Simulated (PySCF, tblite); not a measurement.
Isomers of C4H10O2SSi2. Level: GFN2-xTB in tblite, geometry and Hessian alike; calculated harmonic values, unscaled, isolated species. This tight-binding method is rough: wavenumbers can miss measured ones by several per cent, in bad cases by 10 to 20. Modes of hydrogen on silicon can be 10 to 20 % off. One conformer each.

Electronic energies: PBE0/pcSseg-1 single points on the GFN2-xTB geometries (PySCF, gas phase).

```
                              SMILES  electronic energy, lowest = 0 (kcal/mol)
             CO[SiH2]CC(=C=O)S[SiH3]                                      16.3
           C=C(S[SiH2]C[SiH3])C(=O)O                                       0.0
 CS[Si@@H]1[C@@H](C=O)[C@@H]1O[SiH3]                                      25.3
   CS[Si@@H]1[C@H](C=O)[C@H]1O[SiH3]                                      25.2
          CS(=O)(=O)CC#C[SiH2][SiH3]                                      99.4
        O=C1C[C@H](S[SiH3])OC[SiH2]1                                      27.9
            C=C[Si@](O)(C=O)[SiH2]SC                                       2.3
C=C1[Si@@H](O)[C@@H]([SiH3])C[S@]1=O                                      32.8
             C=CCOC(=O)[SiH2]S[SiH3]                                       5.4
```

Question: How do GFN2-xTB zero-point energies change the relative energies?

Answer: 
| SMILES | ZPE (kcal/mol) | of it from modes above 1550 cm⁻¹ | electronic (kcal/mol) | with ZPE, lowest = 0 (kcal/mol) | lowest mode (cm⁻¹) | rings |
| --- | --- | --- | --- | --- | --- | --- |
| C=C(S[SiH2]C[SiH3])C(=O)O | 78.3 | 43.3 | 0.0 | 0.0 | 5 | 0 |
| C=C[Si@](O)(C=O)[SiH2]SC | 80.5 | 46.4 | 2.3 | 4.5 | 20 | 0 |
| C=CCOC(=O)[SiH2]S[SiH3] | 79.2 | 43.2 | 5.4 | 6.3 | 14 | 0 |
| CO[SiH2]CC(=C=O)S[SiH3] | 78.5 | 40.9 | 16.3 | 16.6 | 26 | 0 |
| CS[Si@@H]1[C@H](C=O)[C@H]1O[SiH3] | 79.5 | 41.2 | 25.2 | 26.3 | 28 | 1 |
| CS[Si@@H]1[C@@H](C=O)[C@@H]1O[SiH3] | 79.7 | 41.2 | 25.3 | 26.7 | 37 | 1 |
| O=C1C[C@H](S[SiH3])OC[SiH2]1 | 80.0 | 40.0 | 27.9 | 29.6 | 23 | 1 |
| C=C1[Si@@H](O)[C@@H]([SiH3])C[S@]1=O | 80.4 | 41.9 | 32.8 | 35.0 | 38 | 1 |
| CS(=O)(=O)CC#C[SiH2][SiH3] | 76.4 | 40.9 | 99.4 | 97.5 | 1i | 0 |

The zero-point energies span 4.1 kcal/mol, from `CS(=O)(=O)CC#C[SiH2][SiH3]` to `C=C[Si@](O)(C=O)[SiH2]SC`. Slightly imaginary modes are left out of the zero-point energy: `CS(=O)(=O)CC#C[SiH2][SiH3]` 1.2i cm⁻¹. The order is unchanged.

Question: And how do the electronic energies of GFN2-xTB itself compare?

Answer: `C=C(S[SiH2]C[SiH3])C(=O)O` 19.8; `C=C[Si@](O)(C=O)[SiH2]SC` 37.6; `C=CCOC(=O)[SiH2]S[SiH3]` 5.7; `CO[SiH2]CC(=C=O)S[SiH3]` 0.0; `CS[Si@@H]1[C@H](C=O)[C@H]1O[SiH3]` 20.3; `CS[Si@@H]1[C@@H](C=O)[C@@H]1O[SiH3]` 19.6; `O=C1C[C@H](S[SiH3])OC[SiH2]1` 20.4; `C=C1[Si@@H](O)[C@@H]([SiH3])C[S@]1=O` 25.1; `CS(=O)(=O)CC#C[SiH2][SiH3]` 83.6 kcal/mol, lowest = 0. Against the energies above, taken from the same isomer `C=C(S[SiH2]C[SiH3])C(=O)O`, the largest difference is 36.1 kcal/mol.

Question: What do entropy and thermal enthalpy add at 298.15 K and 1 bar (rigid rotor, harmonic oscillator, one conformer each)?

Answer: 
| SMILES | point group | symmetry number | S (cal/(mol K)) | H − H(0) (kcal/mol) | ZPE + H − H(0) − TS (kcal/mol) |
| --- | --- | --- | --- | --- | --- |
| CO[SiH2]CC(=C=O)S[SiH3] | C1 | 1 | 121.3 | 9.39 | 51.8 |
| CS[Si@@H]1[C@H](C=O)[C@H]1O[SiH3] | C1 | 1 | 120.3 | 9.14 | 52.7 |
| CS[Si@@H]1[C@@H](C=O)[C@@H]1O[SiH3] | C1 | 1 | 117.6 | 8.99 | 53.6 |
| C=C1[Si@@H](O)[C@@H]([SiH3])C[S@]1=O | C1 | 1 | 104.7 | 7.94 | 57.2 |

Not tabulated: `C=C(S[SiH2]C[SiH3])C(=O)O` (lowest mode only 5 cm⁻¹); `C=C[Si@](O)(C=O)[SiH2]SC` (lowest mode only 20 cm⁻¹); `C=CCOC(=O)[SiH2]S[SiH3]` (lowest mode only 14 cm⁻¹); `O=C1C[C@H](S[SiH3])OC[SiH2]1` (lowest mode only 23 cm⁻¹); `CS(=O)(=O)CC#C[SiH2][SiH3]` (lowest mode only 1i cm⁻¹).

Wall times with 19 atoms in the input: PBE0/pcSseg-1 NMR shielding in PySCF (9 runs), 58 s to 1.9 min each. They ran on one thread of various Arm Neoverse and Intel Xeon processors. The times give a sense of scale. The hosts were shared with other jobs.
